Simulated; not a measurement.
Computed with an electronic-structure code on PBE0-D4/def2-TZVP structures; ΔE is electronic, products minus reactants. CBS: MP2 limit from def2 TZ/QZ plus the TZ coupled-cluster correction, frozen cores. This one scheme is used for every species. DFT in def2-TZVPP. B3LYP here is the variant with VWN-RPA as its local correlation; programs differ in this. Each species was taken in one conformer, which may not be the lowest.

Reaction (formal exchange of groups at a B–N bond): `BCBN` + ethane → `BCBCC` + NH₃

```
             level  ΔE (kcal/mol)
             B3LYP           35.0
     HF/def2-TZVPP           34.1
    MP2/def2-TZVPP           33.6
   CCSD/def2-TZVPP           33.3
    MP2/def2-QZVPP           33.1
SCS-MP2/def2-QZVPP           33.4
      HF/CBS(def2)           34.0
    CCSD/CBS(def2)           32.6
```

Task: What does CCSD(T)/CBS give? (Best estimate.)

Result: Computed: +32.7 kcal/mol. The listed levels differ from it by 2.3, 1.4, 0.9, 0.6, 0.4, 0.7, 1.3, -0.1 kcal/mol.

Largest T1 diagnostic among the species: 0.012.

The D4 term adds −0.8 kcal/mol with B3LYP and −0.5 kcal/mol with PBE0; it sums over pairs of atoms, weighted by their polarisabilities, and B3LYP, whose exchange is more repulsive, gets the larger term.

CCSD(T)/CBS has its own doubt, a few kJ/mol and more with outer-core shells, so smaller differences from it don't rank the levels.

Wall times of runs on species here (4 to 15 atoms): PBE0-D4/def2-TZVPP single point (4 runs), 0.46 to 3.3 s each on 2 to 4 threads; CCSD(T)/def2-QZVPP single point (2 runs), 10 s to 4.8 min each on 2 threads. They ran on AMD EPYC 7R13 or Arm Neoverse V1 (where recorded). Some hosts were shared, so the times are rough. The program was a development build.
